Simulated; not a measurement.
Q: Method: scalar-relativistic Kohn-Sham, LDA (Slater exchange, Perdew-Wang correlation), spin-unpolarised, spherical densities, finite nucleus; Fermi nuclear charge, rms radius of each element as measured or else 0.836 A^(1/3) + 0.57 fm; computed with a radial shooting solver on a logarithmic mesh with Libxc functionals. Response by self-consistent Sternheimer equations with the Hartree and adiabatic LDA kernel, the relativistic mass of each level held fixed and spin-orbit coupling left out. For heavy and open-shell atoms this level of theory can miss by tens of per cent. Estimate the static dipole polarisabilities of Ge ([Ar] 3d10 4s2 4p2) and Db3+ ([Rn] 5f14 6d2) and the C6 coefficients of the three pairs.

A: alpha = 48.03 and 10.32 bohr^3; C6 = 416.7 (Ge-Ge), 141.0 (Ge-Db3+), 66.44 (Db3+-Db3+) hartree bohr^6.

Of two timed runs behind this, the shorter needed 0.5 s of wall time and the longer 1.2 s, on one thread (processor not recorded).
